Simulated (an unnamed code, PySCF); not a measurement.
Reaction 2 R1 → P1, each structure at its B3LYP-D3(BJ)/def2-TZVP stationary point, reached from a drawn start (curvature not checked).
R1, Cl2Zn (SMILES [Cl][Zn][Cl]) (charge 0, multiplicity 1):
```xyz
3

Zn     0.00000     0.00001    -0.00019
Cl     2.09841    -0.00366     0.00821
Cl    -2.09841     0.00365    -0.00802
```
P1: Cl4Zn2 (SMILES [Cl][Zn]1<-[Cl][Zn]([Cl])<-[Cl]1), charge 0, multiplicity 1.

P less R. No zero-point or thermal terms; no spin–orbit coupling. One arrangement of each flexible species, with no search for the lowest.

Correlated levels freeze the cores. CBS: X⁻³ extrapolation of the correlation energy, Hartree–Fock from the larger set.

Programs: unnamed code; PySCF for the D3/D4 terms. All values are computed, each at the level named.

PBE/def2-TZVPP gives -0.832 eV for the reaction energy.

**Question.** Predict the shift from PBE, with its sign, for: PBE-D3(BJ)/def2-TZVPP, r2SCAN/def2-TZVPP, B3LYP/def2-TZVPP, wB97M-V/def2-TZVPP, B2PLYP/def2-TZVPP, MP2/CBS(def2-TZVPP, def2-QZVPP), MP2/CBS(def2-TZVPP, def2-QZVPP) + ΔCCSD(T)/def2-TZVPP.

**Answer.** PBE-D3(BJ)/def2-TZVPP -0.128; r2SCAN/def2-TZVPP -0.227; B3LYP/def2-TZVPP 0.089; wB97M-V/def2-TZVPP -0.217; B2PLYP/def2-TZVPP -0.029; MP2/CBS(def2-TZVPP, def2-QZVPP) -0.209; MP2/CBS(def2-TZVPP, def2-QZVPP) + ΔCCSD(T)/def2-TZVPP -0.235 eV. 1 of 7 lie above PBE; the widest gap is to MP2/CBS(def2-TZVPP, def2-QZVPP) + ΔCCSD(T)/def2-TZVPP.
